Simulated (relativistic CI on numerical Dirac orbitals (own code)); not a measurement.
## Electric-dipole transitions in Bh LXI

Computed by Dirac-Coulomb-Breit CI, orbitals from a KLI potential per configuration, model QED (radiative potential, 1s self-energy scaled to tabulated hydrogen-like ionisation energies), unscaled Slater integrals (own radial code, finite nucleus).

CI space (outside the closed core [Ar] 3d10): 4s²4p⁶4d¹⁰4f, 4s²4p⁶4d⁹4f², 4s²4p⁵4d¹⁰4f², 4s²4p⁶4d¹⁰5s, 4s²4p⁶4d¹⁰5p, 4s4p⁶4d¹⁰4f², 4s²4p⁶4d⁹4f5s, 4s²4p⁶4d¹⁰5d, 4s²4p⁶4d⁹4f5p, 4s²4p⁶4d¹⁰5f, 4s²4p⁶4d¹⁰5g, 4s²4p⁵4d¹⁰4f5s, 4s²4p⁶4d¹⁰6s, 4s²4p⁶4d⁹4f5f, 4s²4p⁶4d¹⁰6p, 4s²4p⁶4d¹⁰6d, 4s²4p⁶4d¹⁰6f, 4s4p⁶4d¹⁰5s², 4s²4p⁶4d¹⁰7s, 4s²4p⁶4d¹⁰7p, 4s4p⁶4d¹⁰4f5p, 4s4p⁶4d¹⁰5s5d, 4s²4p⁶4d¹⁰8s, 4p⁶4d¹⁰4f³, 4p⁶4d⁹4f⁴, 4p⁵4d¹⁰4f⁴, 4p⁶4d⁹4f³5s. Double excitations out of closed p, d and f shells are left out; levels of such configurations are missing from the list, as are those of other unlisted configurations, and high levels can miss mixing partners. These lack a partner that the ground configuration has and come out too high: 4s²4p⁶4d⁹4f5p, 4s²4p⁵4d¹⁰4f5s, 4s²4p⁶4d⁹4f5f.

```tsv
λ vac (Å)	Lower	Upper	A (s⁻¹)	log gf	S velocity/length
7.5016	4s²4p⁶4d¹⁰4f ²F°5/2 [1]	4s²4p⁶4d¹⁰5g ²G7/2 [354]	1.03e+14	0.84	0.91
7.6453	4s²4p⁶4d¹⁰4f ²F°7/2 [2]	4s²4p⁶4d¹⁰5g ²G9/2 [355]	1.07e+14	0.97	0.91
7.9190	4s²4p⁶4d¹⁰4f ²F°7/2 [2]	4s²4p⁵4d¹⁰4f5s ²F7/2 [333]	1.78e+13	0.13	0.90
7.9316	4s²4p⁶4d¹⁰4f ²F°5/2 [1]	4s²4p⁵4d¹⁰4f5s ²F5/2 [313]	2.16e+13	0.09	0.90
7.9743	4s²4p⁶4d¹⁰4f ²F°7/2 [2]	4s²4p⁵4d¹⁰4f5s ²G9/2 [322]	1.33e+13	0.10	0.92
8.4038	4s²4p⁶4d¹⁰4f ²F°5/2 [1]	4s²4p⁶4d⁹4f5p ²F5/2 [252]	1.70e+13	0.03	0.99
8.4039	4s²4p⁶4d¹⁰4f ²F°7/2 [2]	4s²4p⁶4d⁹4f5p ²F7/2 [278]	1.37e+13	0.06	0.99
8.4278	4s²4p⁶4d¹⁰4f ²F°5/2 [1]	4s²4p⁶4d⁹4f5p ²G7/2 [246]	1.06e+13	-0.04	1.00
8.4405	4s²4p⁶4d¹⁰4f ²F°7/2 [2]	4s²4p⁶4d⁹4f5p ²G9/2 [271]	1.60e+13	0.23	1.00
9.3115	4s²4p⁶4d¹⁰4f ²F°5/2 [1]	4s²4p⁶4d⁹4f5p ²F5/2 [227]	1.19e+13	-0.03	0.92
9.3335	4s²4p⁶4d¹⁰4f ²F°7/2 [2]	4s²4p⁶4d⁹4f5p ²F7/2 [235]	1.56e+13	0.21	0.93
9.3875	4s²4p⁶4d¹⁰4f ²F°7/2 [2]	4s²4p⁶4d⁹4f5p ²G9/2 [231]	8.98e+12	0.07	0.94
9.3975	4s²4p⁶4d¹⁰4f ²F°5/2 [1]	4s²4p⁶4d⁹4f5p ²G7/2 [223]	1.15e+13	0.09	0.94
22.771	4s²4p⁶4d¹⁰4f ²F°5/2 [1]	4s²4p⁶4d⁹4f² ²F5/2 [93]	1.50e+13	0.84	0.72
22.894	4s²4p⁶4d¹⁰4f ²F°7/2 [2]	4s²4p⁶4d⁹4f² ²D5/2 [108]	1.32e+13	0.79	0.71
22.920	4s²4p⁶4d¹⁰4f ²F°5/2 [1]	4s²4p⁶4d⁹4f² ²D3/2 [89]	1.26e+13	0.60	0.71
22.993	4s²4p⁶4d¹⁰4f ²F°7/2 [2]	4s²4p⁶4d⁹4f² ²F7/2 [106]	1.38e+13	0.94	0.72
23.326	4s²4p⁶4d¹⁰4f ²F°7/2 [2]	4s²4p⁶4d⁹4f² ²G9/2 [103]	9.31e+12	0.88	0.72
23.926	4s²4p⁶4d¹⁰4f ²F°5/2 [1]	4s²4p⁶4d⁹4f² ²G7/2 [75]	4.95e+12	0.53	0.71
24.108	4s²4p⁶4d¹⁰4f ²F°5/2 [1]	4s²4p⁶4d⁹4f² ²G7/2 [71]	1.37e+12	-0.02	0.71
26.955	4s²4p⁶4d⁹4f² ²L17/2 [23]	4s²4p⁵4d¹⁰4f² ²K°15/2 [128]	3.11e+12	0.73	0.88
27.007	4s²4p⁶4d⁹4f² ²K13/2 [6]	4s²4p⁵4d¹⁰4f² ²I°11/2 [113]	3.21e+12	0.62	0.89
27.028	4s²4p⁶4d⁹4f² ⁴K15/2 [16]	4s²4p⁵4d¹⁰4f² ⁴I°13/2 [123]	3.14e+12	0.68	0.89
27.084	4s²4p⁶4d⁹4f² ⁴I11/2 [9]	4s²4p⁵4d¹⁰4f² ⁴H°9/2 [115]	2.34e+12	0.41	0.89
27.094	4s²4p⁶4d⁹4f² ⁴H13/2 [21]	4s²4p⁵4d¹⁰4f² ⁴G°11/2 [125]	2.89e+12	0.58	0.89
27.165	4s²4p⁶4d⁹4f² ²H9/2 [13]	4s²4p⁵4d¹⁰4f² ²G°7/2 [119]	2.92e+12	0.41	0.90
28.320	4s²4p⁶4d¹⁰4f ²F°5/2 [1]	4s²4p⁶4d⁹4f² ²G7/2 [48]	1.93e+12	0.27	0.68
28.737	4s²4p⁶4d¹⁰4f ²F°7/2 [2]	4s²4p⁶4d⁹4f² ⁴F7/2 [62]	1.58e+12	0.19	0.66
28.975	4s²4p⁶4d¹⁰4f ²F°5/2 [1]	4s²4p⁶4d⁹4f² ⁴G5/2 [44]	1.25e+12	-0.02	0.66
29.074	4s²4p⁶4d¹⁰4f ²F°7/2 [2]	4s²4p⁶4d⁹4f² ²H9/2 [61]	9.75e+11	0.09	0.66
```

Terms are leading LS components. Brackets give the number of a level in order of energy, since labels repeat. The list gives strong lines, with weight on those to low levels, among the lowest 400 of 3043 levels, so that lines to higher ones, which can be the strongest, are missing. Levels whose partners in the same complex of configurations lie outside the list can be far off, and so can their lines. Rates are taken at the computed energies, electric ones in the length gauge. A velocity-to-length ratio far from 1 marks an uncertain rate.

At this charge energies of transitions that change n are usually good to better than 1 %, and those within a shell (Δn = 0) to a few per cent.

LS names give the leading component of a level, which can be under half, so a name can repeat, a term be missing and a line seem to break the LS rules.

Timing: the run behind this took 3.6 s of wall time on one thread of Arm Neoverse V1. The host was shared with other jobs, which can slow a run.
